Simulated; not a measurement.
The numbers below are computed, except where a source is named.
Question: All-electron atom: neutral oganesson in [Rn] 5f14 6d10 7s2 7p5 7d1 (a chosen configuration; the ground configuration is not known). Code: a radial shooting solver on a logarithmic mesh with Libxc functionals. Model: scalar-relativistic Kohn-Sham, SCAN, spin-polarised, spherical densities, finite nucleus; open shells are filled with parallel spins first (spin-orbit coupling, left out, can overturn this in heavy ions); meta-GGA in the generalised Kohn-Sham scheme; Fermi nuclear charge, rms radius 6.14 fm (estimated from 0.836 A^(1/3) + 0.57 fm). Some entries of the table are withheld. Estimate them.

orbital  occ.  eigenvalue (eV)  <r> (bohr)
1s up       1        -222904.5    0.008799
1s down     1        -222904.5    0.008799
2s up       1        -46727.60     0.03705
2s down     1        -46727.59     0.03705
2p up       3        -33603.06     0.03875
2p down     3        -33603.04     0.03875
3s up       1        -12724.39     0.09755
3s down     1        -12724.37     0.09755
3p up       3        -9244.375      0.1092
3p down     3        -9244.359      0.1092
3d up       5        -7364.847      0.1015
3d down     5        -7364.831      0.1015
4s up       1        -3762.104      0.2081
4s down     1        -3762.086      0.2081
4p up       3        -2638.610      0.2383
4p down     3        -2638.599      0.2383
4d up       5        -1922.611      0.2468
4d down     5        -1922.596      0.2468
4f up       7        -1289.871      0.2331
4f down     7        -1289.853      0.2331
5s up       1        -1044.873      0.4076
5s down     1        -1044.870      0.4076
5p down     3        -667.3459      0.4775
5p up       3        -667.3091      0.4775
5d down     5        -400.0779      0.5342
5d up       5        -400.0458      0.5341
6s down     1        -225.4249      0.8057
6s up       1        -225.3118      0.8052
5f up       7        -160.2121      0.6106
5f down     7        -160.1981      0.6106
6p down     3        -116.9212       1.003
6p up       3        -116.7260       1.002
6d down     5         -40.9236       1.294
6d up       5         -40.9006       1.299
7s up       1         -32.3310         (1)
7s down     1         -31.6181         (2)
7p up       3         -11.3706         (3)
7p down     2         -10.2963         (4)
7d up       1          -0.6800       7.503

Answer: 
(1) 7s up <r> (bohr): 1.804
(2) 7s down <r> (bohr): 1.780
(3) 7p up <r> (bohr): 2.570
(4) 7p down <r> (bohr): 2.589

Timing: the run behind this took 0.62 s (wall time) on one thread (processor not recorded).
